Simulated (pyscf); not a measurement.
H₃Si–S–Sn:–Cl [singlet] → H₃Si–Cl + S=Sn: [singlet], an elimination (singlet surface; Cl–Sn, S–Si broken, Cl–Si formed). Single points on ωB97X-D3(BJ)/def2-SVP structures (PySCF, gas phase). MP2 and CC: frozen core, UHF for open shells. ΔMP2 is the change of the MP2 total energy from the triple- to the quadruple-zeta basis. Energies in eV from the reactant's lowest minimum found.

Small-basis levels: PySCF, no dispersion term, spherical d functions. AM1 to PM7: differences of heats of formation from MOPAC, which are fitted to 298 K values and so differ in kind from electronic energies by zero-point and thermal terms. GFN2-xTB: tblite. Cost: rough CPU time at the saddle relative to B3LYP/6-31G*+LANL2DZ, from one job on a shared machine.

| level | barrier | reaction energy | cost |
|---|---|---|---|
| HF/6-31G*+LANL2DZ | 1.86 | +0.88 | 0.1 |
| MP2/6-31G*+LANL2DZ | … | +0.70 | 0.2 |
| BP86/6-31G*+LANL2DZ | 1.25 | +0.89 | 2 |
| B3LYP/LANL2DZ | 1.49 | +1.02 | 0.5 |
| B3LYP/6-31G*+LANL2DZ | 1.41 | +0.84 | 1 |
| GFN2-xTB | … | +1.16 | – |
| PM3 | 0.70 | +1.42 | – |
| CCSD(T)/def2-TZVPP + ΔMP2(QZVPP) | … | +1.02 | – |

What belongs in the gaps?


- MP2/6-31G*+LANL2DZ, barrier: 1.54
- GFN2-xTB, barrier: 1.09
- CCSD(T)/def2-TZVPP + ΔMP2(QZVPP), barrier: 1.36

Against the last row the barrier runs from -0.66 (PM3) to +0.50 eV (HF/6-31G*+LANL2DZ). At GFN2-xTB, PM3 this geometry lies under one side, so the entry may be no barrier of that level: it is a single point on another level's saddle. CCSD(T)/def2-TZVPP + ΔMP2(QZVPP) has limits of its own. On the product side the descent ends in a complex, 0.34 eV under the separated species and 0.27 eV under the saddle at ωB97X-D3(BJ)/def2-TZVP. This is the saddle that the search found; another between the same sides may lie lower. The CCSD(T) − MP2 part came from the unnamed code, without density fitting, on the same reference. The frozen core leaves the outer d or s,p core shells of the metals and heavy elements correlated in the MP2 and CC values, and def2-TZVPP describes them poorly, which can shift differences by a few kcal/mol. In the def2 sets elements past Kr carry core potentials, without spin-orbit coupling.
